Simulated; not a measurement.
Reactions of C$_{3}$H$_{9}$AlSi, SMILES `C=C(C)[SiH2][AlH2]`.

Isolated molecules relaxed with PBE0-D4/def2-TZVP; ΔE leaves out vibrations. CCSD(T)/CBS adds triple-zeta CCSD(T) − MP2 to the extrapolated MP2 energy (def2 sets, frozen cores). This one scheme is used for every species. Each species was taken in one conformer, which may not be the lowest.

**Question.** Order these by ΔE at CCSD(T)/CBS, lowest first. (An estimate is asked.)
A. `C=C(C)[SiH2][AlH2]` + `[OH][AlH2]` → `[AlH2][O][SiH2][AlH2]` + propene
B. `C=C(C)[SiH2][AlH2]` + H–F → `C=C(F)[SiH2][AlH2]` + CH₄
C. `C=C(C)[SiH2][AlH2]` + `C[SiH3]` → `C[SiH2][SiH2][AlH2]` + propene
D. `C=C(C)[SiH2][AlH2]` + `C[SiH](N)Cl` → `C[SiH](Cl)[NH][AlH2]` + `C=C(C)[SiH3]`
E. `C=C(C)[SiH2][AlH2]` + `OC[SiH](F)F` → `F[SiH](F)C[O][AlH2]` + `C=C(C)[SiH3]`
F. `C=C(C)[SiH2][AlH2]` + `O[SiH](O)[SiH3]` → `O[SiH]([SiH3])[O][AlH2]` + `C=C(C)[SiH3]`

**Answer.** F (-1.69 eV), E (-1.47 eV), D (-1.11 eV), A (-1.01 eV), C (-0.16 eV), B (+0.41 eV).

Largest T1 diagnostic: 0.013, for `C=C(F)[SiH2][AlH2]`.

Wall-clock times of runs on species here: PBE0-D4/def2-TZVP vibrational analysis (11 runs), 1.2 s to 3.4 min each. They ran on 2 to 4 threads of various AMD EPYC, Arm Neoverse and Intel Xeon processors (where recorded), plus one NVIDIA H100 GPU for 2 of the runs. Some shared hosts and GPUs; development build.
